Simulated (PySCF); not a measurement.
## Partial charges of `C[C@H]1C[C@@H]([SiH3])C1`

C5H12Si.
Cartesian coordinates in Å at the GFN2-xTB level; atoms count from 1:
```
atom  x, y, z in Å
C1     2.1161   -0.8900    0.1060
C2     1.1747    0.1108   -0.5389
C3    -0.1550   -0.4466   -1.0746
C4    -0.9186    0.6509   -0.3054
Si5   -2.3809    0.1005    0.7688
C6     0.3920    1.0296    0.4145
H7     2.9544   -0.3770    0.5741
H8     2.5050   -1.5813   -0.6396
H9     1.5943   -1.4645    0.8692
H10    1.7120    0.6806   -1.3011
H11   -0.3604   -1.4528   -0.7109
H12   -0.2747   -0.4393   -2.1569
H13   -1.2228    1.4496   -0.9853
H14   -2.8572    1.2331    1.5658
H15   -1.9295   -0.9707    1.6620
H16   -3.4526   -0.3999   -0.0951
H17    0.4337    0.6888    1.4484
H18    0.6607    2.0846    0.3875
```

Density: PBE0/pcSseg-1 (PySCF); schemes: Mulliken, IAO, Hirshfeld and ESP-fitted. Geometry: GFN2-xTB, one conformer, isolated molecule.

Task: What partial charge does each atom carry?

Result: In e; atoms taken as equivalent share a row and are averaged (×n: the atom named and its like, n in all):

| atom | environment | Mulliken | IAO | Hirshfeld | ESP-fitted |
| --- | --- | --- | --- | --- | --- |
| C1 | methyl carbon | -0.193 | -0.419 | -0.120 | -0.645 |
| C2 | four-membered-ring carbon | -0.385 | -0.096 | -0.018 | +0.429 |
| C3/C6 | four-membered-ring carbon | -0.079 | -0.262 | -0.072 | -0.358 |
| C4 | sp3 carbon bound to silicon | -0.566 | -0.385 | -0.113 | +0.008 |
| Si5 | SiH3 silicon | +0.528 | +0.591 | +0.304 | +0.250 |
| H7/H8/H9 | methyl hydrogen | +0.111 | +0.137 | +0.039 | +0.155 |
| H10 | methine hydrogen | +0.111 | +0.129 | +0.037 | -0.011 |
| H11/H17 | methylene hydrogen | +0.105 | +0.124 | +0.035 | +0.113 |
| H12/H18 | methylene hydrogen | +0.125 | +0.135 | +0.036 | +0.084 |
| H13 | methine hydrogen | +0.139 | +0.141 | +0.037 | +0.067 |
| H14/H15/H16 | Si–H hydrogen | -0.089 | -0.122 | -0.081 | -0.080 |

Mean size of the charges over all atoms: IAO 0.199 e, ESP-fitted 0.179 e, Mulliken 0.174 e, Hirshfeld 0.071 e. Each set sums to the total charge, 0, to within 0.001 e. The ESP scheme fits charges at the nuclei, held to the total charge, to the electrostatic potential on points at 1.4 to 2.0 times the van der Waals radii.

Lowest charge. The schemes don't all agree: Mulliken C4 (-0.566); IAO C1 (-0.419); Hirshfeld C1 (-0.120); ESP-fitted C1 (-0.645).

Highest charge. The schemes don't all agree: Mulliken Si5 (+0.528); IAO Si5 (+0.591); Hirshfeld Si5 (+0.304); ESP-fitted C2 (+0.429).

Task: Sum the charges by element, for elements with more than one atom.

Result: 
```csv
element,atoms,Mulliken,IAO,Hirshfeld,ESP-fitted
C,5,-1.302,-1.423,-0.395,-0.925
H,12,+0.775,+0.832,+0.091,+0.675
```

Task: How closely do the schemes follow one another over all atoms?

Result: Correlation coefficient and root-mean-square difference: IAO with Hirshfeld 0.95, 0.151 e; Mulliken with IAO 0.88, 0.117 e; Mulliken with Hirshfeld 0.83, 0.159 e; IAO with ESP-fitted 0.69, 0.190 e; Hirshfeld with ESP-fitted 0.60, 0.200 e; Mulliken with ESP-fitted 0.27, 0.285 e.

Time and hardware: the PBE0/pcSseg-1 NMR shielding run behind this (18 atoms in its input) needed 49 s of wall time on one thread of Arm Neoverse N1, with a peak memory of 0.76 GiB. The host was shared, so the time is rough.
